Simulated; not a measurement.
Consider the cleavage of the B–Zn bond: `[F][Zn][BH][SiH3]` + `OCO` → `OCOB[SiH3]` + `[F][ZnH]`.

Program: an electronic-structure code. Geometries: PBE0-D4/def2-TZVP. ΔE: electronic, gas phase. CBS: MP2 limit from def2 TZ/QZ plus the TZ coupled-cluster correction, frozen cores. This one scheme is used for every species. DFT in def2-TZVPP. Scalar relativity is left out up to krypton. One conformer a species, not always the lowest.

`[F][Zn][BH][SiH3]`:

Cartesian coordinates in Å:
```
F -0.244 0.614 -3.819
Zn -0.080 0.744 -2.072
B 0.115 0.870 -0.054
Si 0.080 -0.731 1.148
H 0.168 1.959 0.441
H 0.708 -0.538 2.483
H -1.387 -0.957 1.349
H 0.641 -1.960 0.525
```

`OCO`:

```xyz
7

O    -0.565   -0.920    0.566
C    -0.123   -0.004   -0.391
O     0.782    0.927    0.123
H     0.201   -1.411    0.881
H    -1.032    0.474   -0.773
H     0.405   -0.495   -1.215
H     0.332    1.429    0.810
```

`OCOB[SiH3]`:

Cartesian coordinates in Å:
```
O 0.077 1.631 0.780
C 0.476 0.477 1.431
O -0.458 -0.579 1.263
B -0.737 -1.077 0.039
Si 0.089 -0.444 -1.709
H -0.703 1.985 1.220
H 1.439 0.195 0.999
H 0.572 0.617 2.511
H -1.572 -1.941 0.036
H 1.418 0.214 -1.575
H -0.845 0.522 -2.354
H 0.243 -1.599 -2.640
```

`[F][ZnH]`:

Z-matrix (Å, degrees):
```
Zn
F 1 1.750
H 1 1.507 2 180.0
```

Q: Is it downhill or uphill in electronic energy at CCSD(T)/CBS, and by how much? (Estimate.)

A: the program gave: Downhill: ΔE = -1.41 eV.

Q: What do these levels give: PBE-D4, r2SCAN-D4, ωB97X-V, r2SCAN, PBE0, HF/def2-TZVPP, MP2/def2-TZVPP, CCSD(T)/def2-TZVPP, HF/def2-QZVPP, MP2/def2-QZVPP, SCS-MP2/def2-QZVPP, CCSD/CBS(def2)? (Estimate.)

A: Computed: PBE-D4 -1.37, r2SCAN-D4 -1.44, ωB97X-V -1.46, r2SCAN -1.43, PBE0 -1.35, HF/def2-TZVPP -1.47, MP2/def2-TZVPP -1.48, CCSD(T)/def2-TZVPP -1.47, HF/def2-QZVPP -1.48, MP2/def2-QZVPP -1.45, SCS-MP2/def2-QZVPP -1.45, CCSD/CBS(def2) -1.39 eV.

Largest T1 diagnostic among the species: 0.018.

The D4 term adds −0.07 eV with B3LYP and −0.04 eV with PBE0; it sums over pairs of atoms, weighted by their polarisabilities, and B3LYP, whose exchange is more repulsive, gets the larger term.

B3LYP here is the variant with VWN-RPA as its local correlation; programs differ in this.

Wall times of runs on species here (3 to 12 atoms): PBE-D4/def2-TZVPP single point (4 runs), 0.86 to 3.9 s each on 2 to 4 threads; r2SCAN-D4/def2-TZVPP single point (4 runs), 1.5 to 6.5 s each on 2 to 4 threads; CCSD(T)/def2-QZVPP single point, 3.1 s on one NVIDIA H100 GPU, with 2 threads; MP2/def2-QZVPP single point, 20 s on 4 threads; PBE0-D4/def2-TZVP relaxation (4 runs), 4.9 to 44 s each on 2 to 4 threads; PBE0-D4/def2-TZVP vibrational analysis (3 runs), 9.5 s to 2.4 min each on 2 to 4 threads. They ran on various AMD EPYC and Arm Neoverse processors. The hosts and some GPUs were shared, so the times are rough. The program was a development build.
